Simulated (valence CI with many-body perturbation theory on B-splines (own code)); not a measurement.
Energy levels of Rg97+

Method: valence CI with perturbative core correlation (CI+MBPT): four valence electrons over a frozen Dirac-Fock core [Ne], radial functions for each j: 11 s, 11 p, 9 d, 7 f, 5 g, 2 h, 1 i, with the one-electron correlation potential Σ1 (screened to all orders), the two-electron term Σ2, the three-electron term Σ3, Breit, model QED; selected single and double excitations, second order for the rest (own B-spline code, finite nucleus).

The last digits are not significant, and no measured levels were compared; by estimate large intervals hold to a few tenths of a per cent, small ones and those within an open d or f shell to about a per cent. The start configuration was taken from a lighter ion of the sequence.

Levels 1 to 45 of 79, with energies above the lowest level, (3s^2 3p1/2^2) J=0. "Leading %" is the weight of the configuration and term that name the level; weights of strongly mixed levels are sums over their largest components and can fall short. In the jj column 3d3/2^4 stands for four electrons in 3d with j = 3/2. Lifetimes count E1, E2, E3, M1 and M2 decay at the calculated energies, and are blank where another channel may lead or the interval is too uncertain; long ones can be off by a factor of two.

| No. | Configuration | Term | J | E (eV) | Leading % | Leading jj | Second component | Lifetime |
| --- | --- | --- | --- | --- | --- | --- | --- | --- |
| 1 | 3s2 3p2 | 3P | 0 | 0.0 | 67 | 3s^2 3p1/2^2 (100 %) | 33 % 3s2 3p2 1S |  |
| 2 | 3s2 3p2 | 3P | 1 | 2832.1 | 100 | 3s^2 3p1/2 3p3/2 (100 %) |  | 8.40 ps |
| 3 | 3s2 3p2 | 1D | 2 | 2844.8 | 66 | 3s^2 3p1/2 3p3/2 (100 %) | 34 % 3s2 3p2 3P | 62.5 ps |
| 4 | 3s 3p3 | 3P° | 2 | 3160.6 | 48 | 3s 3p1/2^2 3p3/2 (96 %) | 23 % 3s 3p3 5S° | 12.4 ps |
| 5 | 3s 3p3 | 1P° | 1 | 3195.2 | 22 | 3s 3p1/2^2 3p3/2 (69 %) | 20 % 3s 3p3 3D° | 47.0 fs |
| 6 | 3s2 3p 3d | 3F° | 2 | 3200.7 | 73 | 3s^2 3p1/2 3d3/2 (97 %) | 19 % 3s2 3p 3d 1D° | 30.2 ps |
| 7 | 3s2 3p 3d | 3D° | 1 | 3294.6 | 35 | 3s^2 3p1/2 3d3/2 (69 %) | 23 % 3s2 3p 3d 1P° | 3.35 fs |
| 8 | 3s 3p2 3d | 3D | 1 | 3538.6 | 49 | 3s 3p1/2^2 3d3/2 (100 %) | 33 % 3s 3p2 3d 5F | 6.71 ps |
| 9 | 3s 3p2 3d | 3D | 2 | 3552.4 | 30 | 3s 3p1/2^2 3d3/2 (100 %) | 16 % 3s 3p2 3d 3F | 5.40 ps |
| 10 | 3s2 3p 3d | 3P° | 2 | 3758.6 | 48 | 3s^2 3p1/2 3d5/2 (100 %) | 35 % 3s2 3p 3d 3D° | 299 fs |
| 11 | 3s2 3p 3d | 3F° | 3 | 3763.6 | 46 | 3s^2 3p1/2 3d5/2 (100 %) | 32 % 3s2 3p 3d 1F° | 350 fs |
| 12 | 3s 3p2 3d | 3D | 3 | 4088.5 | 40 | 3s 3p1/2^2 3d5/2 (100 %) | 16 % 3s 3p2 3d 5D | 346 fs |
| 13 | 3s 3p2 3d | 3D | 2 | 4114.9 | 27 | 3s 3p1/2^2 3d5/2 (100 %) | 23 % 3s 3p2 3d 3F | 321 fs |
| 14 | 3s2 3p2 | 3P | 2 | 5694.9 | 66 | 3s^2 3p3/2^2 (99 %) | 33 % 3s2 3p2 1D | 2.06 ps |
| 15 | 3s2 3p2 | 1S | 0 | 5729.0 | 66 | 3s^2 3p3/2^2 (99 %) | 32 % 3s2 3p2 3P | 2.51 ps |
| 16 | 3s 3p3 | 3D° | 2 | 5971.7 | 50 | 3s 3p1/2 3p3/2^2 (94 %) | 43 % 3s 3p3 5S° | 36.6 fs |
| 17 | 3s 3p3 | 3D° | 3 | 6005.3 | 95 | 3s 3p1/2 3p3/2^2 (95 %) |  | 52.6 fs |
| 18 | 3s 3p3 | 3P° | 0 | 6016.9 | 77 | 3s 3p1/2 3p3/2^2 (77 %) | 23 % 3s2 3p 3d 3P° | 37.3 fs |
| 19 | 3s 3p3 | 1D° | 2 | 6037.2 | 45 | 3s 3p1/2 3p3/2^2 (59 %) | 20 % 3s2 3p 3d 3D° | 17.3 fs |
| 20 | 3s 3p3 | 3P° | 1 | 6043.3 | 22 | 3s 3p1/2 3p3/2^2 (66 %) | 19 % 3s2 3p 3d 3P° | 26.3 fs |
| 21 | 3s 3p3 | 3P° | 1 | 6070.5 | 36 | 3s 3p1/2 3p3/2^2 (99 %) | 25 % 3s 3p3 3S° | 5.24 fs |
| 22 | 3s2 3p 3d | 3F° | 3 | 6100.9 | 49 | 3s^2 3p3/2 3d3/2 (95 %) | 38 % 3s2 3p 3d 1F° | 7.84 fs |
| 23 | 3s2 3p 3d | 3P° | 0 | 6122.9 | 77 | 3s^2 3p3/2 3d3/2 (77 %) | 23 % 3s 3p3 3P° | 4.79 fs |
| 24 | 3s2 3p 3d | 3P° | 1 | 6123.3 | 36 | 3s^2 3p3/2 3d3/2 (66 %) | 27 % 3s2 3p 3d 3D° | 3.64 fs |
| 25 | 3s 3p3 | 1D° | 2 | 6126.1 | 32 | 3s^2 3p3/2 3d3/2 (53 %) | 29 % 3s2 3p 3d 3D° | 3.03 fs |
| 26 | 3s 3p2 3d | 5F | 2 | 6322.7 | 36 | 3s 3p1/2 3p3/2 3d3/2 (89 %) | 16 % 3s 3p2 3d 3F | 193 fs |
| 27 | 3s 3p2 3d | 5D | 0 | 6330.9 | 77 | 3s 3p1/2 3p3/2 3d3/2 (97 %) | 14 % 3s 3p2 3d 3P | 927 fs |
| 28 | 3s 3p2 3d | 5D | 1 | 6333.9 | 47 | 3s 3p1/2 3p3/2 3d3/2 (100 %) | 24 % 3s 3p2 3d 5F | 255 fs |
| 29 | 3s 3p2 3d | 5F | 3 | 6343.6 | 38 | 3s 3p1/2 3p3/2 3d3/2 (100 %) | 36 % 3s 3p2 3d 3F | 217 fs |
| 30 | 3s 3p2 3d | 3G | 4 | 6372.9 | 34 | 3s 3p1/2 3p3/2 3d3/2 (99 %) | 24 % 3s 3p2 3d 1G | 3.03 ps |
| 31 | 3p4 | 3P | 2 | 6376.6 | 32 | 3s 3p1/2 3p3/2 3d3/2 (49 %) | 16 % 3p4 1D | 25.4 fs |
| 32 | 3s 3p2 3d | 3F | 2 | 6393.5 | 48 | 3s 3p1/2 3p3/2 3d3/2 (83 %) | 11 % 3s2 3d2 3F | 16.4 fs |
| 33 | 3p4 | 1S | 0 | 6404.0 | 36 | 3p1/2^2 3p3/2^2 (54 %) | 18 % 3p4 3P | 22.5 fs |
| 34 | 3s 3p2 3d | 1F | 3 | 6411.8 | 28 | 3s 3p1/2 3p3/2 3d3/2 (100 %) | 24 % 3s 3p2 3d 3G | 6.66 fs |
| 35 | 3s 3p2 3d | 3D | 1 | 6421.9 | 27 | 3s 3p1/2 3p3/2 3d3/2 (100 %) | 13 % 3s 3p2 3d 3P | 6.13 fs |
| 36 | 3s 3p2 3d | 3F | 3 | 6424.6 | 26 | 3s 3p1/2 3p3/2 3d3/2 (100 %) | 22 % 3s 3p2 3d 3G | 6.68 fs |
| 37 | 3s 3p2 3d | 3D | 1 | 6426.9 | 35 | 3s 3p1/2 3p3/2 3d3/2 (100 %) | 23 % 3s 3p2 3d 5P | 6.48 fs |
| 38 | 3s 3p2 3d | 3D | 2 | 6436.7 | 16 | 3s 3p1/2 3p3/2 3d3/2 (82 %) | 12 % 3p4 3P | 4.40 fs |
| 39 | 3s2 3d2 | 3F | 2 | 6470.5 | 22 | 3s 3p1/2 3p3/2 3d3/2 (48 %) | 19 % 3s 3p2 3d 3F | 3.29 fs |
| 40 | 3s 3p2 3d | 3D | 1 | 6479.1 | 34 | 3s 3p1/2 3p3/2 3d3/2 (100 %) | 28 % 3s 3p2 3d 1P | 3.20 fs |
| 41 | 3s2 3d2 | 3P | 0 | 6485.6 | 24 | 3s^2 3d3/2^2 (38 %) | 24 % 3p4 1S | 4.02 fs |
| 42 | 3s2 3d2 | 3F | 2 | 6537.3 | 33 | 3s 3p1/2 3p3/2 3d3/2 (47 %) | 16 % 3s 3p2 3d 3F | 2.21 fs |
| 43 | 3s2 3d2 | 3P | 0 | 6580.2 | 34 | 3s^2 3d3/2^2 (55 %) | 31 % 3s 3p2 3d 3P | 2.02 fs |
| 44 | 3s2 3p 3d | 3F° | 4 | 6583.5 | 99 | 3s^2 3p3/2 3d5/2 (99 %) |  | 5.11 ps |
| 45 | 3s2 3p 3d | 1D° | 2 | 6602.2 | 45 | 3s^2 3p3/2 3d5/2 (99 %) | 42 % 3s2 3p 3d 3P° | 390 fs |

The ionisation energy to 3s2 3p 2P°_1/2 of the next ion comes out as 18853 eV. All 79 levels together are meant to be complete up to 7180.1 eV.

Cost: the calculation behind this needed 3 min on one thread of Arm Neoverse V2. The host was shared, so the time is rough.
